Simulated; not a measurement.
Consider the β-hydride elimination: `C[O][InH][O]C` → `C[O][InH2]` + `C=O`.

Computed with an electronic-structure code on PBE0-D4/def2-TZVP structures; ΔE is electronic, products minus reactants. CBS: MP2 limit from def2 TZ/QZ plus the TZ coupled-cluster correction, frozen cores. This one scheme is used for every species. DFT in def2-TZVPP. Elements past krypton have def2 core potentials. For In outer-core shells are correlated without core-valence functions, which leaves a few kJ/mol of doubt a bond. One conformer a species, not always the lowest.

| level | ΔE (kJ/mol) |
| --- | --- |
| BHLYP-D4 | 130.6 |
| CAM-B3LYP-D4 | 129.1 |
| ωB97X-V | 131.2 |
| PBE-QIDH | 138.3 |
| r2SCANh | 133.8 |
| CCSD(T)/def2-TZVPP | 124.7 |
| MP2/def2-QZVPP | 142.9 |
| SCS-MP2/def2-QZVPP | 130.9 |

Q: What does CCSD(T)/CBS give? (Estimate.)

A: The calculation gave: +136.4 kJ/mol. The listed levels differ from it by -5.8, -7.3, -5.2, 1.9, -2.6, -11.7, 6.5, -5.5 kJ/mol.

Largest T1 diagnostic among the species: 0.017.

In def2-TZVPP, CCSD(T) changes the Hartree–Fock value by +25.5 kJ/mol (the triples alone add +2.0 kJ/mol) and MP2 changes it by +36.7 kJ/mol. From BLYP to BHLYP (50 % exact exchange), in def2-TZVPP and without D4, ΔE moves by +22.5 kJ/mol. Leaving LDA and LC-ωPBE aside and taking each functional with its dispersion term where it has one, the values, not all of them listed here, spread over 25.8 kJ/mol, from BLYP-D4 to PBE-QIDH. LDA lies +37.9 kJ/mol from PBE without D4.

CCSD(T)/CBS has its own doubt, a few kJ/mol and more with outer-core shells, so smaller differences from it don't rank the levels.

Wall times of runs on species here (4 to 12 atoms): BLYP-D4/def2-TZVPP single point (3 runs), 0.35 to 2.8 s each on 2 to 4 threads; B3LYP-D4/def2-TZVPP single point (3 runs), 0.5 to 6 s each on 2 to 4 threads; CCSD(T)/def2-QZVPP single point, 7 s on 2 threads; PBE0-D4/def2-TZVP vibrational analysis (3 runs), 4 s to 3.9 min each on 2 to 4 threads. They ran on Arm Neoverse V1 or Arm Neoverse V2 (where recorded). Some hosts were shared, and the program was a development build.
